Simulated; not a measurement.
Isolated molecules relaxed with PBE0-D4/def2-TZVP; ΔE leaves out vibrations. CBS: MP2 limit from def2 TZ/QZ plus the TZ coupled-cluster correction, frozen cores. DFT in def2-TZVPP. Scalar relativity is left out up to krypton. One conformer a species, not always the lowest.

Reaction (redistribution): `[BH2][Zn][OH]` + `C[B-]1(O)OC(C(F)(F)F)=CC(C(F)(F)F)=[O+]1` → `[OH][Zn-]1[O]C(C(F)(F)F)=CC(C(F)(F)F)=[O+]1` + `BB(C)O`

`[BH2][Zn][OH]`:

```xyz
6

B    -0.126    1.377   -0.549
Zn    0.175   -0.493    0.201
O     0.558   -2.108    0.852
H    -1.223    1.811   -0.753
H     0.785    2.108   -0.812
H    -0.170   -2.694    1.061
```

`C[B-]1(O)OC(C(F)(F)F)=CC(C(F)(F)F)=[O+]1`:

Z-matrix (Å, degrees):
```
C
B 1 1.579
H 1 1.093 2 110.2
H 1 1.094 2 113.4 3 -120.8
H 1 1.093 2 110.2 3 118.4
O 2 1.589 1 108.9 3 176.0
O 2 1.383 1 116.8 3 -59.2
O 2 1.589 1 108.9 3 65.5
C 6 1.258 2 122.1 1 -85.7
H 7 0.959 2 114.6 1 -180.0
C 8 1.258 2 122.1 1 85.6
C 9 1.531 6 114.1 2 170.8
C 9 1.386 6 125.0 2 -12.7
C 11 1.531 8 114.1 2 -170.8
F 12 1.330 9 109.7 6 65.0
F 12 1.326 9 110.3 6 -54.7
F 12 1.331 9 111.3 6 -175.1
H 13 1.076 9 122.0 6 -179.9
F 14 1.330 11 109.7 8 -64.9
F 14 1.326 11 110.3 8 54.8
F 14 1.331 11 111.3 8 175.2
```

`[OH][Zn-]1[O]C(C(F)(F)F)=CC(C(F)(F)F)=[O+]1`:

```xyz
17

O     2.727   -2.526    1.886
Zn    1.560   -1.453    1.065
O     0.778   -1.444   -0.706
C    -0.047   -0.589   -1.119
C    -0.494   -0.837   -2.569
F     0.562   -0.801   -3.378
F    -1.372    0.071   -2.993
F    -1.059   -2.037   -2.669
C    -0.569    0.498   -0.434
C    -0.211    0.789    0.882
C    -0.871    2.035    1.509
F    -0.544    3.126    0.810
F    -0.491    2.209    2.761
F    -2.201    1.915    1.480
O     0.583    0.167    1.622
H     2.924   -2.265    2.787
H    -1.276    1.142   -0.934
```

`BB(C)O`:

Z-matrix (Å, degrees):
```
C
B 1 1.575
H 1 1.093 2 113.8
H 1 1.094 2 111.5 3 123.7
H 1 1.097 2 108.5 3 -118.0
O 2 1.367 1 115.8 3 -144.8
B 2 1.681 1 118.7 3 36.1
H 6 0.959 2 114.4 1 -178.3
H 7 1.201 2 121.9 1 -90.6
H 7 1.200 2 122.5 1 85.1
```

| level | ΔE (kJ/mol) |
| --- | --- |
| BHLYP-D4 | -9.4 |
| LC-ωPBE | 3.6 |

Q: What does CCSD(T)/CBS give? (An estimate is asked.)

A: The calculation gave: -4.3 kJ/mol. The listed levels differ from it by -5.1, 7.9 kJ/mol.

Largest T1 diagnostic among the species: 0.017.

In def2-TZVPP, CCSD(T) changes the Hartree–Fock value by +46.1 kJ/mol (the triples alone add +6.6 kJ/mol) and MP2 changes it by +56.7 kJ/mol. At CCSD(T), def2-SVP lies −14.4 kJ/mol from the extrapolated value and def2-TZVPP +7.9 kJ/mol. The D4 term adds +5.4 kJ/mol with B3LYP and +3.6 kJ/mol with PBE0; it sums over pairs of atoms, weighted by their polarisabilities, and B3LYP, whose exchange is more repulsive, gets the larger term.

B3LYP here is the variant with VWN-RPA as its local correlation; programs differ in this.

CCSD(T)/CBS has its own doubt, a few kJ/mol, so smaller differences from it don't rank the levels.

Wall-clock times of runs on species here (6 to 21 atoms): BHLYP-D4/def2-TZVPP single point (4 runs), 2.2 to 2.8 s each on 2 to 11 threads, plus one NVIDIA H100 GPU for 2 of the runs; PBE0-D4/def2-TZVPP single point (4 runs), 2.3 to 3.5 s each on 2 to 11 threads, plus one NVIDIA H100 GPU for 2 of the runs; LC-wPBE/def2-TZVPP single point (4 runs), 2.1 to 3.2 s each on 2 to 11 threads, plus one NVIDIA H100 GPU for 2 of the runs; PBE0-D4/def2-TZVP relaxation (4 runs), 19 to 57 s each on 2 to 11 threads, plus one NVIDIA H100 GPU for 2 of the runs; PBE0-D4/def2-TZVP vibrational analysis (2 runs), 62 s to 2 min each on 2 threads; CCSD(T)/def2-TZVPP single point (2 runs), 71 s to 1.9 min each on 2 to 11 threads, plus one NVIDIA H100 GPU for one of the runs. They ran on AMD EPYC 7R13 or Arm Neoverse V1. The hosts were shared, so the times are rough. The program was a development build.
